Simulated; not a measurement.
## Reading a saddle point

A first-order saddle point of C2H8SZn, singlet, PBE0-D4/def2-TZVP, with one imaginary mode of 1146i cm⁻¹:

Zn1  (-0.220, -0.277, -0.047)
C2  (0.908, 1.195, 0.970)
C3  (-0.463, -2.190, -0.298)
H4  (-0.219, 1.563, -0.015)
S5  (-1.432, 1.675, -1.086)
H6  (1.916, 0.944, 0.626)
H7  (0.868, 2.287, 1.044)
H8  (0.772, 0.818, 1.988)
H9  (-1.480, -2.470, -0.015)
H10  (-0.326, -2.446, -1.351)
H11  (0.239, -2.776, 0.297)
H12  (-0.564, 1.678, -2.112)
(Å)

Program: an electronic-structure code. Basis: def2-TZVPP and def2-QZVPP. Cores are frozen in the correlated methods. The 3s and 3p shells of Cu and Zn are frozen; filled d shells are correlated. Extrapolation: Hartree–Fock as exp(−7.88 √X), correlation as X^−2.97.

Problem. Which contacts change along the imaginary mode, and what lies on either side? (Judge from chemistry; the calculation decides.)

Solution. Computed: The step is C₂H₆Zn ([CH3][Zn][CH3]) + H₂S → CH₄SZn ([CH3][Zn][SH]) + CH₄, with the molecules in contact on both sides. Shortening one way: Zn1–S5, C2–H4; lengthening the same way: Zn1–C2, H4–S5.
```csv
pair,one side (Å),saddle (Å),other side (Å)
Zn1–S5,3.02,2.52,2.18
C2–H4,3.51,1.54,1.09
Zn1–C2,1.95,2.11,3.49
H4–S5,1.34,1.62,3.49
```

Problem. Which side is lower, and how far does the saddle lie above each? (To be estimated.)

Solution. By the calculation: The side with Zn1–S5, C2–H4 short is lower by 27.90 kcal/mol; the saddle lies 50.18 kcal/mol above it and 22.28 kcal/mol above the other (CCSD(T) at an estimated basis limit (MP2 extrapolated from triple and quadruple zeta, plus CCSD(T) − MP2 in triple zeta); electronic energies).

No T1 diagnostic of these runs exceeds 0.013.

Exchanges of this kind with a chalcogen hydride build sulfide and selenide films.

Labels in which every atom is bracketed show which atoms are joined, not bond orders.

For scale, one of the runs: CCSD(T)/def2-TZVPP, 280 basis functions, launched by `dft run in.yaml --threads 8 --pin off --events-out ev --progress --plain --max-ram 19148MiB`. The run took 2.4 min on 8 CPU threads of an Arm Neoverse V2 (shared host), with 7.7 GiB of host memory at its peak.
